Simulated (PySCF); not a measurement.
Molecule: `InChI=1S/C2H10BN/c1-4(2)3/h4H,1-3H3`.

Geometry:
```tsv
atom	x (Å)	y (Å)	z (Å)
B1	0.008	1.327	-0.700
N2	0.039	-0.003	0.242
C3	1.225	-0.827	-0.015
C4	-1.202	-0.778	0.134
H5	1.057	1.919	-0.472
H6	-0.070	0.913	-1.853
H7	-0.982	1.960	-0.350
H8	0.104	0.356	1.196
H9	2.122	-0.211	0.124
H10	1.194	-1.159	-1.061
H11	1.257	-1.703	0.652
H12	-1.187	-1.655	0.801
H13	-2.050	-0.128	0.381
H14	-1.313	-1.108	-0.907
```

Geometry PBE0-D3(BJ)/def2-SVP throughout; GIAO in PySCF, gas phase, one conformer, non-relativistic; equivalent atoms averaged; functional PBE0.

(1) How do the absolute shieldings σ depend on the basis set? (ppm; last column core-seconds on shared hosts with different chips, so compare them loosely)

(2) Which nucleus moves most, in ppm?

(3) Taking the largest basis, cc-pVTZ (260 functions), as the yardstick, rank the others by their worst heavy-atom deviation.

Results:

(1) 
```tsv
basis set	functions	B1	N2	C3/C4	H5/H6/H7	H9/H10/H11/H12/H13/H14	H8	core-s
pcSseg-0	56	121.5	231.2	145.8	29.81	30.19	31.68	7.5
6-31G*	76	126.8	225.2	151.9	29.68	29.53	29.48	10
cc-pVDZ	106	127.4	222.4	152.6	29.26	28.93	28.70	13
def2-SVP	106	126.3	224.8	150.8	29.33	29.08	28.86	13
pcSseg-1	118	117.6	211.3	139.5	29.22	28.87	28.85	5.5
6-311+G(2d,p)	168	119.7	212.3	142.3	29.39	29.07	28.83	26
aug-cc-pVDZ	182	124.8	221.5	152.6	29.25	28.87	28.51	31
def2-TZVP	184	119.6	212.1	141.7	29.35	29.05	28.81	29
IGLO-III	240	115.6	209.7	137.9	29.31	28.91	28.56	44
cc-pVTZ	260	120.3	212.9	142.8	29.31	28.85	28.46	51
```

(2) N2 (donor nitrogen of a Lewis adduct): from 209.7 ppm with IGLO-III to 231.2 ppm with pcSseg-0. The smallest spread is 0.59 ppm, at H5/H6/H7. Proton shifts span only some 12 ppm, so a few tenths of a ppm matter as much there as several ppm in carbon.

(3) 6-311+G(2d,p) 0.7 ppm (168 functions), def2-TZVP 1.2 ppm (184 functions), pcSseg-1 3.3 ppm (118 functions), IGLO-III 4.9 ppm (240 functions), aug-cc-pVDZ 9.7 ppm (182 functions), cc-pVDZ 9.8 ppm (106 functions), def2-SVP 11.9 ppm (106 functions), 6-31G* 12.4 ppm (76 functions), pcSseg-0 18.3 ppm (56 functions).

A small basis that lands close on one nucleus may do so by chance; judge by the trend and by all nuclei.

Hardware for the timed runs behind this: one thread of Arm Neoverse N1 (where recorded). Some machines were shared with other jobs.
